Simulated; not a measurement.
Gas-phase electronic energies from the program, PBE0-D4/def2-TZVP geometries. CCSD(T)/CBS is the MP2 limit (def2-TZVPP, def2-QZVPP) plus CCSD(T) − MP2 in def2-TZVPP, frozen cores. This one scheme is used for every species. DFT in def2-TZVPP. B3LYP here is the variant with VWN-RPA as its local correlation; programs differ in this. For Ge outer-core shells are correlated without core-valence functions, which leaves a few kJ/mol of doubt a bond. Scalar relativity is left out up to krypton. One conformer a species, not always the lowest.

`[CH3][GeH2][CH2][AlH2]` + HCl → `[CH3][GeH2][Cl]` + `[CH3][AlH2]`  (ligand exchange at a Ge–C bond)

Is it downhill or uphill in electronic energy at CCSD(T)/CBS, and by how much? (An estimate is asked.)

Computed: Downhill: ΔE = -18.9 kcal/mol.

What do these levels give: r2SCAN-D4, B3LYP-D4, r2SCAN, CCSD/def2-TZVPP, HF/def2-QZVPP, SCS-MP2/def2-QZVPP? (An estimate is asked.)

The calculation gave: r2SCAN-D4 -20.0, B3LYP-D4 -22.0, r2SCAN -20.4, CCSD/def2-TZVPP -19.7, HF/def2-QZVPP -28.5, SCS-MP2/def2-QZVPP -20.8 kcal/mol.

Largest T1 diagnostic among the species: 0.011.

In def2-TZVPP, CCSD(T) changes the Hartree–Fock value by +9.8 kcal/mol (the triples alone add +1.1 kcal/mol) and MP2 changes it by +9.4 kcal/mol. The D4 term adds +1.9 kcal/mol with B3LYP and +1.1 kcal/mol with PBE0; it sums over pairs of atoms, weighted by their polarisabilities, and B3LYP, whose exchange is more repulsive, gets the larger term.

Wall times of runs on species here (2 to 13 atoms): PBE0-D4/def2-TZVPP single point (4 runs), 0.2 to 4.3 s each on 2 to 4 threads; CCSD(T)/def2-QZVPP single point (2 runs), 0.95 s to 6.2 min each on 2 threads. The processor was Arm Neoverse V1 (where recorded). Some hosts were shared, so the times are rough. The program was a development build.
